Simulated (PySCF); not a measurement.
CH3Cl3Si, singlet, at a GFN2-xTB geometry. Base run: DF-SVWN5/aug-cc-pVDZ run with PySCF.

PySCF was given this input:
```python
from pyscf import gto, scf, dft
import numpy

mol = gto.M(
    atom='''
C    -2.08539302   -0.43002418    0.05735758
Si   -0.22565362   -0.04653152    0.00620648
Cl    0.68040569   -1.19502435   -1.39062803
Cl    0.06775652    1.90072752   -0.45554951
Cl    0.60976201   -0.42568869    1.80882858
H    -2.26630565   -1.46926637    0.31744164
H    -2.59468576    0.18660249    0.79274175
H    -2.55221147   -0.24599592   -0.90628735
''',
    basis='aug-cc-pvdz',
    verbose=4,
)
print('smallest overlap eigenvalue', numpy.linalg.eigvalsh(mol.intor('int1e_ovlp'))[0])

mf = dft.RKS(mol)
mf.xc = 'lda,vwn'
mf = mf.density_fit(auxbasis='def2-universal-jkfit')
mf.kernel()
```

Each row names what was changed in the base input (with any setting that the change needs). The `remove_linear_dep_` rows call `scf.addons.remove_linear_dep_` on `mf` with both `threshold` and the trigger `lindep` set to the value shown.

```tsv
change	ΔE vs base (mEh)	basis functions	orbitals kept	dipole (D)	SCF cycles	outcome
base	0.000	158	158	1.83	10	converged
cart = on	?	?	?	1.83	10	converged
remove_linear_dep_ threshold = 1e-8	0.000	158	158	1.83	10	converged
remove_linear_dep_ threshold = 1e-2	-	158	-	-	50	not converged
remove_linear_dep_ threshold = 1e-6	0.000	158	158	1.83	10	converged
remove_linear_dep_ threshold = 1e-3	-	158	-	-	50	not converged
remove_linear_dep_ threshold = 1e-4	0.000	158	158	1.83	10	converged
remove_linear_dep_ threshold = 1e-5	0.000	158	158	1.83	10	converged
```

### Question
Some entries are withheld; supply them.

### Answer

- cart = on, ΔE vs base (mEh): -14.282
- cart = on, basis functions: 168
- cart = on, orbitals kept: 168
